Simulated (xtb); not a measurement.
Someone meant to run xtb with GFN2-xTB on O$_{2}$, charge +1, doublet, geometry from GFN2-xTB (a state made from the parent by changing its charge; the spin is typed, not shown lowest), atoms displaced at random by about 0.06 Å a coordinate.

Here is a job for xtb.
```
$ xtb mol.xyz --gfn 2 --chrg 1 --uhf 1 --opt --alpb chh2cl2 --json

# file mol.xyz
2

O      0.12509993    -0.09096561    -0.52308504
O     -0.04987307    -0.07479722     0.55518763
```

What the program printed (banner, timings and long lists left out):

```
   ID    Z sym.   atoms
    1    8 O      1, 2

           -------------------------------------------------
          |                Calculation Setup                |
           -------------------------------------------------

########################################################################
[ERROR] Program stopped due to fatal error
-2- Could not setup defaults
-1- solv_model_loadInternalParam: solvent: 'chh2cl2' is not parametrized
########################################################################
```

Task: Diagnose this run.

Result: The solvent name is misspelt. The program stops before any SCF cycle: `-1- solv_model_loadInternalParam: solvent: 'chh2cl2' is not parametrized`. Mend: a solvent from the ALPB list, or none as in the mended run.
```diff
-$ xtb mol.xyz --gfn 2 --chrg 1 --uhf 1 --opt --alpb chh2cl2 --json
+$ xtb mol.xyz --gfn 2 --chrg 1 --uhf 1 --opt --json
```
The mended run converges to -7.28478 Eh.
